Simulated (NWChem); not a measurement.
```csv
,SMILES,formula,geometry optimised at
A,Br[Te]Cl,TeBrCl,PBE0/def2-SVP
B,[O]([Cd][I])[SiH3],CdSiH3OI,PBE0/def2-SVP
C,OBI,BH2OI,PBE0/def2-SVP
D,[Br][Ba][Cl],BaBrCl,PBE0/def2-SVP
```

Rank by vertical ionisation energy (ΔSCF), lowest first, as NWChem gives it at PBE/def2-SVP; def2 core potentials past Kr. Flexible species stand in one conformer each, which need not be the lowest.

A (8.38 eV), D (8.78 eV), B (9.09 eV), C (9.96 eV)
